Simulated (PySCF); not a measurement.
Mayer bond orders and bond lengths

C4F3O2 (charge -1).
SMILES with atom numbers: `[O:1]=[C:2]([O-:3])[C:4]#[C:5][C:6]([F:7])([F:8])[F:9]`

Cartesian coordinates in Å at the PBE0-D3(BJ)/def2-SVP level; atoms count from 1:
```
atom  x, y, z in Å
O1     3.0275    0.6978   -0.0663
C2     2.3664   -0.3279   -0.2604
O3     2.6734   -1.4800   -0.5847
C4     0.8652   -0.1282   -0.0605
C5    -0.3330    0.0364    0.0986
C6    -1.7509    0.2402    0.2704
F7    -2.0665    0.6983    1.4977
F8    -2.2534    1.1322   -0.6048
F9    -2.4729   -0.8862    0.1030
```

Bond orders from the PBE0/pcSseg-1 density (PySCF). Isolated species at its PBE0-D3(BJ)/def2-SVP geometry, gas phase. The pcSseg-1 basis has no diffuse functions, a weakness for an anion.

(1) Where do the orders between heavy atoms depart from those drawn in the SMILES?

(2) Set the Mayer orders of the bonds beside their lengths.

Results:

(1) The largest departure is 0.792, at C4–C5 (drawn triple, 2.208). Drawn single, order above 1.12: C2–O3 (1.736) and C5–C6 (1.144). Drawn double or triple, more than 0.30 short of the drawn order: C4–C5 (2.208). The SMILES, with its formal charges, is one Lewis structure only.

(2) 
| bond | drawn as | length (Å) | Mayer order |
| --- | --- | --- | --- |
| O1–C2 | double | 1.236 | 1.735 |
| C2–O3 | single | 1.236 | 1.736 |
| C2–C4 | single | 1.528 | 0.889 |
| C4–C5 | triple | 1.220 | 2.208 |
| C5–C6 | single | 1.443 | 1.144 |
| C6–F7 | single | 1.347 | 0.960 |
| C6–F8 | single | 1.347 | 0.963 |
| C6–F9 | single | 1.348 | 0.961 |

By pair of heavy elements: C–O: all 2 within 0.02 of one another (1.735 to 1.736). C–C: lowest C2–C4 (0.889, 1.528 Å), highest C4–C5 (2.208, 1.220 Å). C–F: all 3 within 0.02 of one another (0.960 to 0.963).

Sum the orders of all bonds at each heavy atom with more than one neighbour and set the sums beside the valence in the SMILES.

C2 4.360 (drawn 4), C4 3.097 (drawn 4), C5 3.352 (drawn 4), C6 4.028 (drawn 4). Orders between atoms that aren't bonded are not in these sums.

Mayer orders depend on the basis set.

Timing: the PBE0/pcSseg-1 NMR shielding run behind this (9 atoms in its input) took 14 s (wall time) on one thread of Arm Neoverse V1, with a peak memory of 0.87 GiB. The host was shared with other jobs, which can slow a run.
